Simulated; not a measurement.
Reaction (formal exchange of groups at the Si–S bond): `CC[SiH]([AlH2])S` + `COCF` → `CC[SiH2][AlH2]` + `FCOCS`

Computed with an electronic-structure code on PBE0-D4/def2-TZVP structures; ΔE is electronic, products minus reactants. CBS: MP2 limit from def2 TZ/QZ plus the TZ coupled-cluster correction, frozen cores. DFT in def2-TZVPP. One conformer a species, not always the lowest. Close contacts that the SMILES don't draw, and that count in the energies: S···Al 2.51 Å in `CC[SiH]([AlH2])S`.

Is it downhill or uphill in electronic energy at CCSD(T)/CBS, and by how much? (An estimate is asked.)

The program gave: Uphill: ΔE = +29.7 kcal/mol.

What do these levels give: ωB97M-V, HF/def2-TZVPP, SCS-MP2/def2-TZVPP, MP2/def2-QZVPP, SCS-MP2/def2-QZVPP, MP2/CBS(def2)? (An estimate is asked.)

The program gave: ωB97M-V 30.5, HF/def2-TZVPP 24.8, SCS-MP2/def2-TZVPP 29.1, MP2/def2-QZVPP 31.2, SCS-MP2/def2-QZVPP 29.3, MP2/CBS(def2) 31.5 kcal/mol.

Largest T1 diagnostic among the species: 0.012.

The D4 term adds +1.2 kcal/mol with B3LYP and +0.6 kcal/mol with PBE0; it sums over pairs of atoms, weighted by their polarisabilities, and B3LYP, whose exchange is more repulsive, gets the larger term. In def2-TZVPP, CCSD(T) changes the Hartree–Fock value by +4.6 kcal/mol (the triples alone add +1.0 kcal/mol) and MP2 changes it by +6.3 kcal/mol.

B3LYP here is the variant with VWN-RPA as its local correlation; programs differ in this.

Wall times of runs on species here (9 to 14 atoms): PBE0-D4/def2-TZVPP single point (4 runs), 1.4 to 6.5 s each; wB97M-V/def2-TZVPP single point (4 runs), 5.5 to 23 s each; PBE0-D4/def2-TZVP relaxation (4 runs), 11 to 57 s each; CCSD(T)/def2-TZVPP single point (4 runs), 43 s to 19 min each. They ran on 4 threads of Arm Neoverse V1 or Intel Xeon Platinum 8375C. The hosts were shared, so the times are rough. The program was a development build.
